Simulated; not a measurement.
Species: the einsteinium ion Es21+. Configuration: [Xe] 4f14 5d10. Method: Dirac Kohn-Sham, relativistic LDA (MacDonald-Vosko exchange, VWN5 correlation), spin-unpolarised, spherical densities, finite nucleus; Fermi nuclear charge, rms radius 5.85 fm (estimated from 0.836 A^(1/3) + 0.57 fm); computed with a radial shooting solver on a logarithmic mesh with Libxc functionals.

Radial electron density D(r) = 4 pi r^2 rho(r):

```
   r/bohr * D(r) (the largest magnitude, 194, reaches the edge; | marks zero)
 0.001475 |              *
  0.00169 |                 *
 0.001921 |                   *
   0.0022 |                      *
 0.002521 |                         *
 0.002865 |                            *
 0.003283 |                               *
 0.003761 |                                  *
 0.004274 |                                     *
 0.004897 |                                        *
 0.005566 |                                          *
 0.006377 |                                            *
 0.007306 |                                            *
 0.008303 |                                            *
 0.009513 |                                           *
   0.0109 |                                          *
  0.01239 |                                        *
  0.01419 |                                       *
  0.01626 |                                      *
  0.01848 |                                       *
  0.02117 |                                         *
  0.02406 |                                            *
  0.02757 |                                                *
  0.03158 |                                                    *
   0.0359 |                                                      *
  0.04113 |                                                      *
  0.04712 |                                                   *
  0.05355 |                                                *
  0.06135 |                                             *
  0.06973 |                                            *
  0.07989 |                                               *
  0.09153 |                                                   *
    0.104 |                                                     *
   0.1192 |                                                    *
   0.1365 |                                              *
   0.1552 |                                       *
   0.1778 |                                  *
   0.2037 |                                   *
   0.2315 |                                      *
   0.2652 |                                       *
   0.3015 |                                    *
   0.3454 |                            *
   0.3957 |                    *
   0.4497 |               *
   0.5152 |             *
   0.5903 |            *
   0.6709 |          *
   0.7686 |       *
   0.8806 |    *
    1.001 |  *
    1.147 |*
    1.303 *
    1.493 *
    1.711 *
    1.944 *
    2.228 *
```

D(r) has 4 maxima, at r = 0.00766, 0.0380, 0.107, 0.259 bohr, and minima at 0.0163, 0.0665, 0.187 bohr, inside which lie 2.10, 10.79, 30.16 electrons.

Run time: the calculation behind this took 0.17 s of wall time on one thread (processor not recorded).
